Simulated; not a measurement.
The numbers below are computed, except where a source is named.
Sr2.5+, configuration [Ar] 3d10 4s2 4p(up 2.75, down 2.75) (fractional occupations, a model configuration). Code: a radial shooting solver on a logarithmic mesh with Libxc functionals. Model: scalar-relativistic Kohn-Sham, PBEsol, spin-polarised, spherical densities, point nucleus.

X-ray form factor f0, the Fourier transform of the density (f0(0) = 35.5):

| sin(theta)/lambda (1/angstrom) | f0 (electrons) |
|---|---|
| 0.05 | 35.063 |
| 0.1 | 33.839 |
| 0.15 | 32.052 |
| 0.2 | 29.978 |
| 0.25 | 27.864 |
| 0.3 | 25.876 |
| 0.4 | 22.519 |
| 0.5 | 19.885 |
| 0.6 | 17.668 |
| 0.8 | 13.849 |
| 1 | 10.800 |
| 1.25 | 8.236 |
| 1.5 | 6.769 |
| 2 | 5.312 |

The run behind this took 0.22 s of wall time on one thread (processor not recorded).
